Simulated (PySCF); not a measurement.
Isomers of C6H11FO2.

All values: PBE0/pcSseg-1 (PySCF) at GFN2-xTB geometries, gas phase, one conformer each.

Question: Rank by the highest IAO charge on any atom, highest value first.
A. `[CH3:1][O:2][CH2:3][C:4]([CH3:5])([CH3:6])[C:7](=[O:8])[F:9]` with C1–O2–C3–C4 179°, O2–C3–C4–C5 -62°, C3–C4–C7–O8 -125°
B. `[CH3:1][C:2]([CH3:3])([CH2:4][F:5])[CH2:6][O:7][CH:8]=[O:9]` with C1–C2–C4–F5 -178°, C1–C2–C6–O7 -57°, C2–C6–O7–C8 110°, C6–O7–C8–O9 0°
C. `[CH3:1][CH2:2][C@@:3]([CH3:4])([O:5][CH3:6])[C:7](=[O:8])[F:9]` with C1–C2–C3–C4 177°, C2–C3–O5–C6 -175°, C2–C3–C7–O8 -119°
D. `[CH3:1][CH2:2][C@@H:3]1[O:4][CH2:5][CH2:6][C@H:7]([F:8])[O:9]1` with C1–C2–C3–O4 -174°, C2–C3–O4–C5 -179°, C3–O4–C5–C6 57°, O4–C5–C6–C7 -53°, C5–C6–C7–F8 172°

Answer: A (+0.608 e), C (+0.590 e), B (+0.401 e), D (+0.371 e).

Question: Rank by the highest Hirshfeld charge on any atom, highest value first.
A. `[CH3:1][C:2]([CH3:3])([CH2:4][F:5])[CH2:6][O:7][CH:8]=[O:9]` with C1–C2–C4–F5 -178°, C1–C2–C6–O7 -57°, C2–C6–O7–C8 110°, C6–O7–C8–O9 0°
B. `[CH3:1][CH2:2][C@@:3]([CH3:4])([O:5][CH3:6])[C:7](=[O:8])[F:9]` with C1–C2–C3–C4 177°, C2–C3–O5–C6 -175°, C2–C3–C7–O8 -119°
C. `[CH3:1][CH2:2][C@@H:3]1[O:4][CH2:5][CH2:6][C@H:7]([F:8])[O:9]1` with C1–C2–C3–O4 -174°, C2–C3–O4–C5 -179°, C3–O4–C5–C6 57°, O4–C5–C6–C7 -53°, C5–C6–C7–F8 172°

Answer: B (+0.238 e), A (+0.179 e), C (+0.123 e).

Question: Rank by dipole moment, highest first.
A. `[CH3:1][CH2:2][C@@H:3]1[O:4][CH2:5][CH2:6][C@H:7]([F:8])[O:9]1` with C1–C2–C3–O4 -174°, C2–C3–O4–C5 -179°, C3–O4–C5–C6 57°, O4–C5–C6–C7 -53°, C5–C6–C7–F8 172°
B. `[CH3:1][C:2]([CH3:3])([CH2:4][F:5])[CH2:6][O:7][CH:8]=[O:9]` with C1–C2–C4–F5 -178°, C1–C2–C6–O7 -57°, C2–C6–O7–C8 110°, C6–O7–C8–O9 0°
C. `[CH3:1][CH2:2][C@@:3]([CH3:4])([O:5][CH3:6])[C:7](=[O:8])[F:9]` with C1–C2–C3–C4 177°, C2–C3–O5–C6 -175°, C2–C3–C7–O8 -119°
D. `[CH3:1][O:2][CH2:3][C:4]([CH3:5])([CH3:6])[C:7](=[O:8])[F:9]` with C1–O2–C3–C4 179°, O2–C3–C4–C5 -62°, C3–C4–C7–O8 -125°

Answer: D (3.12 D), C (2.68 D), A (2.43 D), B (1.60 D).

All values together:

```csv
SMILES,μ (D),HOMO (eV),LUMO (eV),lowest IAO charge (e),highest IAO charge (e),lowest Hirshfeld charge (e),highest Hirshfeld charge (e)
COCC(C)(C)C(=O)F,3.12,-7.81,-0.42,-0.418 (C),+0.608 (C),-0.214 (O),+0.246 (C)
CC(C)(CF)COC=O,1.60,-8.35,0.14,-0.452 (O),+0.401 (C),-0.252 (O),+0.179 (C)
CC[C@@](C)(OC)C(=O)F,2.68,-7.85,-0.46,-0.436 (C),+0.590 (C),-0.207 (O),+0.238 (C)
CC[C@@H]1OCC[C@H](F)O1,2.43,-7.96,1.40,-0.423 (C),+0.371 (C),-0.141 (O),+0.123 (C)
```

Conformers: `[CH3:1][O:2][CH2:3][C:4]([CH3:5])([CH3:6])[C:7](=[O:8])[F:9]` with C1–O2–C3–C4 179°, O2–C3–C4–C5 -62°, C3–C4–C7–O8 -125°; `[CH3:1][C:2]([CH3:3])([CH2:4][F:5])[CH2:6][O:7][CH:8]=[O:9]` with C1–C2–C4–F5 -178°, C1–C2–C6–O7 -57°, C2–C6–O7–C8 110°, C6–O7–C8–O9 0°; `[CH3:1][CH2:2][C@@:3]([CH3:4])([O:5][CH3:6])[C:7](=[O:8])[F:9]` with C1–C2–C3–C4 177°, C2–C3–O5–C6 -175°, C2–C3–C7–O8 -119°; `[CH3:1][CH2:2][C@@H:3]1[O:4][CH2:5][CH2:6][C@H:7]([F:8])[O:9]1` with C1–C2–C3–O4 -174°, C2–C3–O4–C5 -179°, C3–O4–C5–C6 57°, O4–C5–C6–C7 -53°, C5–C6–C7–F8 172°.

Cost: 4 timed runs behind this (PBE0/pcSseg-1 NMR shielding; inputs of 20 atoms) needed 29 s to 1.7 min of wall time each, on one thread (processor not recorded).
